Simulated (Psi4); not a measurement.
Cl₃Sn (SMILES [Cl][Sn+]([Cl])[Cl]), charge +1, singlet, at a GFN2-xTB geometry (such geometries of metal compounds can be far from the true shape) (core potentials on Sn), atoms displaced at random by about 0.05 Å a coordinate.

Here is a job for Psi4.
```
memory 2 GB

molecule {
1 1
  Sn   -0.07968957    0.07179290   -0.03828779
  Cl    2.19389133   -0.30350241   -0.43688446
  Cl   -0.91783905   -1.05949541    1.79261365
  Cl   -1.25363087    1.20990758   -1.38133462
}

set basis def2-sv(p)

optimize('scf')
print_variables()
```

Problem. Predict the nuclear repulsion energy at the end of the optimisation from HF/def2-SV(P) in Psi4.

Solution. 381.3542 Eh

Problem. What is the computed total energy at the end of the optimisation (HF/def2-SV(P))?

Solution. -1591.223235 Ha

Problem. Give the number of basis functions at the level HF/def2-SV(P).

Solution. 80
